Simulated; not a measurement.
Reactions of `OBC=[N][GeH3]`.

Computed with an electronic-structure code on PBE0-D4/def2-TZVP structures; ΔE is electronic, products minus reactants. CBS: MP2 limit from def2 TZ/QZ plus the TZ coupled-cluster correction, frozen cores. This one scheme is used for every species. Double bonds are as drawn, so ΔE can hold a change between cis and trans. For Ge outer-core shells are correlated without core-valence functions, which leaves a few kJ/mol of doubt a bond. Scalar relativity is left out up to krypton. Each species was taken in one conformer, which may not be the lowest.

Problem. Order these by ΔE at CCSD(T)/CBS, lowest first. (Estimate.)
A. `OB/C=[N]/[GeH3]` + H₂ → `C=[N][GeH3]` + `BO`
B. `OB/C=[N]/[GeH3]` → `OC1N[B]1[GeH3]`
C. `OB/C=[N]/[GeH3]` + CH₃OH → `COBO` + `C=[N][GeH3]`
D. `OB/C=[N]/[GeH3]` + `NCS` → `NC[S][GeH3]` + `N=CBO`
E. `OB/C=[N]/[GeH3]` + `BCCl` → `BC(Cl)BO` + `C=[N][GeH3]`
F. `OB/C=[N]/[GeH3]` + `BN` → `BN/C=[N]/[GeH3]` + `BO`
G. `OB/C=[N]/[GeH3]` + `O[SiH3]` → `[SiH3][O][GeH3]` + `N=CBO`
H. `OB/C=[N]/[GeH3]` + CH₃SH → `C[S][GeH3]` + `N=CBO`

Solution. C (-132.9 kJ/mol), D (-70.1 kJ/mol), H (-58.6 kJ/mol), G (-50.0 kJ/mol), E (-25.8 kJ/mol), A (-10.2 kJ/mol), F (+23.0 kJ/mol), B (+137.5 kJ/mol).

Largest T1 diagnostic: 0.014, for `N=CBO`.

Wall times of runs on species here (2 to 12 atoms): PBE0-D4/def2-TZVP relaxation (18 runs), 0.15 s to 2 min each; PBE0-D4/def2-TZVP vibrational analysis (15 runs), 0.15 s to 11 min each. They ran on 2 to 4 threads of various Arm Neoverse and Intel Xeon processors (where recorded). Some hosts were shared, and the program was a development build.
